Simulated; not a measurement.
Reaction (substitution at a C–Si bond): `CC[SiH2][SiH2]F` + `[SiH3]S` → `CCS[SiH3]` + `F[SiH2][SiH3]`

Isolated molecules relaxed with PBE0-D4/def2-TZVP; ΔE leaves out vibrations. CCSD(T)/CBS is the MP2 limit (def2-TZVPP, def2-QZVPP) plus CCSD(T) − MP2 in def2-TZVPP, frozen cores. This one scheme is used for every species. Functionals use def2-TZVPP. B3LYP here is the variant with VWN-RPA as its local correlation; programs differ in this. Each species was taken in one conformer, which may not be the lowest.

```
             level  ΔE (kJ/mol)  difference from CCSD(T)/CBS
            PBE-D4         36.6                         -1.0
         r2SCAN-D4         38.4                          0.8
           PBE0-D4         38.3                          0.7
          B3LYP-D4         36.8                         -0.8
           ωB97X-V         37.4                         -0.2
           ωB97M-V         39.9                          2.3
            B2PLYP         37.4                         -0.2
               PBE         36.9                         -0.7
            r2SCAN         38.3                          0.7
              PBE0         38.4                          0.8
             B3LYP         37.6                          0.0
     HF/def2-TZVPP         36.6                         -1.0
    MP2/def2-TZVPP         38.0                          0.4
SCS-MP2/def2-TZVPP         36.6                         -1.0
   CCSD/def2-TZVPP         40.0                          2.4
CCSD(T)/def2-TZVPP         38.8                          1.2
     HF/def2-QZVPP         36.5                         -1.1
    MP2/def2-QZVPP         37.3                         -0.3
SCS-MP2/def2-QZVPP         36.0                         -1.6
      HF/CBS(def2)         36.5                         -1.1
     MP2/CBS(def2)         36.8                         -0.8
    CCSD/CBS(def2)         38.8                          1.2
       CCSD(T)/CBS         37.6                            0
```

Largest T1 diagnostic among the species: 0.012.

CCSD(T)/CBS has its own doubt, a few kJ/mol and more with outer-core shells, so smaller differences from it don't rank the levels.

Wall times of runs on species here (6 to 14 atoms): PBE-D4/def2-TZVPP single point (4 runs), 1.4 to 6 s each on 2 to 4 threads; B3LYP-D4/def2-TZVPP single point (4 runs), 2 to 12 s each on 2 to 4 threads; B97M-V/def2-TZVPP single point (3 runs), 4.1 to 17 s each on 2 threads; CCSD(T)/def2-TZVPP single point (4 runs), 6 s to 15 min each on 2 to 4 threads, plus one NVIDIA H100 GPU for one of the runs; CCSD(T)/def2-QZVPP single point, 26 s on one NVIDIA H100 GPU, with 2 threads; PBE0-D4/def2-TZVP vibrational analysis (3 runs), 28 s to 6.6 min each on 2 threads. The processor was Arm Neoverse V1 (where recorded). Some hosts and some GPUs were shared, so the times are rough. The program was a development build.
